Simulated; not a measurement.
Reactions of BrGaH4OSi, SMILES `[SiH3][O][GaH][Br]`.

Gas-phase electronic energies from the program, PBE0-D4/def2-TZVP geometries. CCSD(T)/CBS adds triple-zeta CCSD(T) − MP2 to the extrapolated MP2 energy (def2 sets, frozen cores). This one scheme is used for every species. Functionals use def2-TZVPP. For Br, Ga outer-core shells are correlated without core-valence functions, which leaves a few kJ/mol of doubt a bond. Scalar relativity is left out up to krypton. One conformer a species, not always the lowest. Close contacts that the SMILES don't draw, and that count in the energies: Ga···F 2.17 Å in `FC([SiH3])[O][GaH][Br]`.

```tsv
reaction	ωB97X-V (kcal/mol)	B2PLYP (kcal/mol)	CCSD(T)/CBS(def2) (kcal/mol)
`[SiH3][O][GaH][Br]` + `OC(F)[SiH3]` → `FC([SiH3])[O][GaH][Br]` + `O[SiH3]`	3.0	3.8	3.0
`[SiH3][O][GaH][Br]` + `C=NCO` → `C=NCO[SiH3]` + `[OH][GaH][Br]`	1.8	1.8	2.2
`[SiH3][O][GaH][Br]` + `O[Si]O` → `O[Si]O[SiH3]` + `[OH][GaH][Br]`	0.3	-0.1	0.5
`[SiH3][O][GaH][Br]` + `OB(O)O[SiH3]` → `OB(O[SiH3])O[SiH3]` + `[OH][GaH][Br]`	5.1	5.6	5.4
`[SiH3][O][GaH][Br]` + `CO[SiH](O)Br` → `CO[Si](O)([SiH3])Br` + `[OH][GaH][Br]`	23.4	25.4	24.3
`[SiH3][O][GaH][Br]` + `NBS` → `[SiH3]NBS` + `[OH][GaH][Br]`	13.4	13.6	13.2
`[SiH3][O][GaH][Br]` + `CBS` → `CBS[SiH3]` + `[OH][GaH][Br]`	11.5	12.4	11.4
`[SiH3][O][GaH][Br]` + NH₃ → `[NH2][GaH][O][SiH3]` + HBr	21.2	21.1	20.8
```

Largest T1 diagnostic: 0.015, for `O[Si]O`.

Wall-clock times of runs on species here (2 to 13 atoms): PBE0-D4/def2-TZVPP single point (20 runs), 0.46 to 5.5 s each on 2 to 4 threads, plus one NVIDIA H100 GPU for 3 of the runs; PBE0-D4/def2-TZVP vibrational analysis (16 runs), 3.5 s to 3.4 min each on 2 to 4 threads, plus one NVIDIA H100 GPU for one of the runs. They ran on various AMD EPYC and Arm Neoverse processors (where recorded). Some hosts and some GPUs were shared, and the program was a development build.
